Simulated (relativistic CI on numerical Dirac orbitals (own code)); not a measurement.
**Line list: Electric-dipole lines, Ac78+**

Computed by Dirac-Coulomb-Breit CI, separate exchange-only KLI orbitals for each configuration, a model potential for QED, unscaled Slater integrals (own radial code, finite nucleus).

CI space (outside the closed core [Ne]): 3s, 3p, 3d, 4s, 4p, 4d, 4f, 5s, 5p, 5d, 5f, 5g, 6s, 6p, 6d, 7s, 7p. Levels of other configurations are missing.

```csv
λ vac (nm),Lower,Upper,A (s⁻¹),log gf,S velocity/length
0.19397,3d 2D_3/2 [4],5f 2F°_5/2 [18],1.91e+14,-0.19,0.99
0.19954,3d 2D_5/2 [5],5f 2F°_7/2 [19],1.90e+14,-0.04,0.99
0.22648,3p 2P°_1/2 [2],4d 2D_3/2 [9],1.97e+14,-0.22,0.99
0.26683,3p 2P°_3/2 [3],4d 2D_5/2 [10],2.70e+14,0.24,0.99
0.27820,3d 2D_3/2 [4],4f 2F°_5/2 [11],5.38e+14,0.57,1.00
0.28856,3d 2D_5/2 [5],4f 2F°_7/2 [12],5.51e+14,0.74,1.00
0.58158,4p 2P°_3/2 [8],5d 2D_5/2 [17],5.31e+13,0.21,1.00
0.60033,4d 2D_3/2 [9],5f 2F°_5/2 [18],9.47e+13,0.49,1.00
0.62015,4d 2D_5/2 [10],5f 2F°_7/2 [19],1.00e+14,0.67,1.00
0.63333,4f 2F°_5/2 [11],5g 2G_7/2 [20],1.63e+14,0.89,1.00
0.64196,4f 2F°_7/2 [12],5g 2G_9/2 [21],1.66e+14,1.01,1.00
1.0778,5p 2P°_3/2 [15],6d 2D_5/2 [26],1.53e+13,0.20,1.00
1.0802,3p 2P°_1/2 [2],3d 2D_3/2 [4],7.88e+12,-0.26,1.03
1.0976,3s 2S_1/2 [1],3p 2P°_3/2 [3],1.06e+13,-0.12,1.01
2.6786,4p 2P°_1/2 [7],4d 2D_3/2 [9],2.22e+12,-0.02,1.01
2.6794,4s 2S_1/2 [6],4p 2P°_3/2 [8],2.52e+12,0.03,1.01
5.3445,5s 2S_1/2 [13],5p 2P°_3/2 [15],8.13e+11,0.14,1.01
5.3635,5p 2P°_1/2 [14],5d 2D_3/2 [16],7.59e+11,0.12,1.00
9.3789,6s 2S_1/2 [22],6p 2P°_3/2 [24],3.21e+11,0.23,1.01
15.069,7s 2S_1/2 [27],7p 2P°_3/2 [29],1.46e+11,0.30,1.02
```

Terms are leading LS components. Brackets give the number of a level in order of energy, since labels repeat. The list gives strong lines, with weight on those to low levels. Levels whose partners in the same complex of configurations lie outside the list can be far off, and so can their lines. Rates are taken at the computed energies, electric ones in the length gauge. A velocity-to-length ratio far from 1 marks an uncertain rate.

At this charge energies of transitions that change n are usually good to better than 1 %, and those within a shell (Δn = 0) to a few per cent.

Run time: the calculation behind this took 0.74 s (wall time) on one thread (processor not recorded).
